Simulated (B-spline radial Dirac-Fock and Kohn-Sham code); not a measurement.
**How the binding energies of Se²⁺ add up**

System: Se²⁺, 1s2 2s2 2p6 3s2 3p6 3d10 4s2 4p2, inside a Watson sphere of charge -2 and radius 3 Å (a model of the Madelung potential; inside it an electron's potential energy is raised by 9.6 eV); nuclear rms radius 4.14 fm (A = 80).

Input of the calculation (task.json; shells as n, l, electrons):

```json
{"items": [{
  "Z": 34,
  "q": 2,
  "cfg": [[1, 0, 2], [2, 0, 2], [2, 1, 6], [3, 0, 2], [3, 1, 6], [3, 2, 10], [4, 0, 2], [4, 1, 2]],
  "A": 80,
  "rrms": 4.14,
  "watson": [-2, 3.0],
  "do": ["binding"]
}]}
```

Launch: `python xray_run.py task.json out`

Level of theory: Dirac-Fock energy differences between relaxed states, corrected for Breit and QED terms; an atomic code on a B-spline grid. Correlation and solid-state effects are left out. Energies are counted from the vacuum level.

All terms are in eV, carry their sign (relaxation lowers the binding energy) and add up to the binding energy; ⟨r⟩ is the mean radius of the orbital in the initial state.

| subshell | −ε (Koopmans) | relaxation | Breit | self-energy | vacuum polarisation | binding energy | ⟨r⟩ (bohr) |
| --- | --- | --- | --- | --- | --- | --- | --- |
| K | 12758.4 | -50.50 | -18.34 | -9.92 | 1.00 | 12680.7 | 0.044 |
| L1 | 1710.5 | -24.80 | -1.37 | -1.07 | 0.10 | 1683.3 | 0.195 |
| L2 | 1529.3 | -27.16 | -2.40 | 0.12 | -0.01 | 1499.9 | 0.169 |
| L3 | 1487.1 | -26.71 | -1.57 | 0.03 | -0.01 | 1458.9 | 0.172 |
| M1 | 264.1 | -6.57 | -0.14 | -0.17 | 0.02 | 257.2 | 0.571 |
| M2 | 200.3 | -6.62 | -0.26 | 0.02 | 0.00 | 193.4 | 0.581 |
| M3 | 194.1 | -6.41 | -0.14 | 0.01 | 0.00 | 187.5 | 0.591 |
| M4 | 84.39 | -6.42 | -0.02 | 0.02 | 0.00 | 77.96 | 0.620 |
| M5 | 83.42 | -6.34 | 0.03 | 0.01 | 0.00 | 77.12 | 0.625 |
| N1 | 33.24 | -0.53 | -0.01 | -0.02 | 0.00 | 32.68 | 1.723 |
| N2,3 | 20.96 | -0.35 | -0.01 | 0.00 | 0.00 | 20.60 | 2.015 |

For the deepest level, K (1s), the Breit terms make up -0.145 % of the binding energy, QED -0.070 % and orbital relaxation -0.398 %.
